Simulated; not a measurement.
A set of 12 reactions (ligand exchange), with CCSD(T)/CBS values in kJ/mol:

| reaction | ΔE |
| --- | --- |
| `[CH3][SnH2][CH2][AlH2]` + `C=N` → `C=[N][SnH2][CH3]` + `[CH3][AlH2]` | 7.7 |
| `BC([SiH3])[SiH2]F` + `NCF` → `FCN[SiH2]F` + `BC[SiH3]` | -39.8 |
| `C[SiH](F)[O][AlH2]` + CH₃OH → `CO[SiH](C)F` + `[OH][AlH2]` | 21.3 |
| `B[O][GeH2][CH3]` + `C#CO` → `C#C[O][GeH2][CH3]` + `BO` | -21.6 |
| `C[SiH](C)[SiH2]F` + `CNC` → `CN(C)[SiH](C)C` + `F[SiH3]` | -60.9 |
| `F[SiH2][GeH]([F])[Cl]` + CH₃OH → `CO[SiH2]F` + `[F][GeH2][Cl]` | -113.3 |
| `[Li][F]` + `O=C/C=C\O` → `[Li-]1[O]C=CC=[O+]1` + H–F | -86.0 |
| `CB(C)[SiH3]` + `[NH2][SnH]([OH])[F]` → `[NH2][SnH]([F])[O][SiH3]` + `CBC` | -122.3 |
| `CB(N)[SiH3]` + HBr → `CB(N)Br` + SiH₄ | -105.4 |
| `O[SiH](F)O[SiH2]Cl` + `C=N` → `C=N[SiH2]Cl` + `O[SiH](O)F` | 71.1 |
| `C=C=C(Cl)O[SiH3]` + `[OH][In]([Cl])[Cl]` → `[SiH3][O][In]([Cl])[Cl]` + `C=C=C(O)Cl` | -15.6 |
| `C[SiH2][BH][ZnH]` + `C[SiH2]N` → `C[SiH2][NH][ZnH]` + `B[SiH2]C` | -54.9 |

Calculated with an electronic-structure code (gas phase, PBE0-D4/def2-TZVP geometries, no zero-point term in ΔE). CCSD(T)/CBS adds triple-zeta CCSD(T) − MP2 to the extrapolated MP2 energy (def2 sets, frozen cores). This one scheme is used for every species. DFT in def2-TZVPP. B3LYP here is the variant with VWN-RPA as its local correlation; programs differ in this. def2 core potentials past Kr. For Br, Ge, In, Li, Sn outer-core shells are correlated without core-valence functions, which leaves a few kJ/mol of doubt a bond. Scalar relativity is left out up to krypton. Each species was taken in one conformer, which may not be the lowest.

**Question.** Give the mean, mean absolute and largest difference (level minus CCSD(T)/CBS, kJ/mol) for: PBE-D4, r2SCAN-D4, PBE0-D4, ωB97M-V, B2PLYP, PBE, r2SCAN, B3LYP, HF/def2-TZVPP, MP2/def2-QZVPP, SCS-MP2/def2-QZVPP, HF/CBS(def2), MP2/CBS(def2), CCSD/CBS(def2). (An estimate is asked.)

**Answer.** The calculation gave: 
```csv
level,mean,mean absolute,largest
PBE-D4,7.9,12.0,27.9
r2SCAN-D4,1.1,3.8,8.2
PBE0-D4,4.9,7.2,17.7
ωB97M-V,-0.5,2.0,5.9
B2PLYP,-2.4,3.0,-10.2
PBE,7.6,12.4,27.4
r2SCAN,1.0,4.0,9.7
B3LYP,-0.1,5.0,-13.4
HF/def2-TZVPP,-9.5,12.4,-28.0
MP2/def2-QZVPP,-4.2,4.6,-10.8
SCS-MP2/def2-QZVPP,-4.7,4.9,-11.6
HF/CBS(def2),-10.1,13.4,-31.2
MP2/CBS(def2),-3.7,4.4,-10.1
CCSD/CBS(def2),-0.8,1.6,-3.6
```

The largest T1 diagnostic in the set is 0.018, for `O=C/C=C\O` (customary mark 0.02).

CCSD(T)/CBS is a level of theory with its own doubt, and the functionals carry their triple-zeta basis error, so these figures describe this set and don't rank the functionals.

Wall times of runs on species here (2 to 19 atoms): PBE-D4/def2-TZVPP single point (46 runs), 0.2 to 8 s each on 2 to 4 threads, plus one NVIDIA H100 GPU for one of the runs; B97M-V/def2-TZVPP single point (37 runs), 0.45 to 20 s each on 2 to 4 threads, plus one NVIDIA H100 GPU for one of the runs; CCSD(T)/def2-QZVPP single point (13 runs), 0.75 s to 6.2 min each on 2 to 4 threads, plus one NVIDIA H100 GPU for 2 of the runs; PBE0-D4/def2-TZVP vibrational analysis (36 runs), 1.2 s to 6.3 min each on 2 to 4 threads. They ran on various AMD EPYC, Arm Neoverse and Intel Xeon processors (where recorded). Some hosts and some GPUs were shared, and the program was a development build.
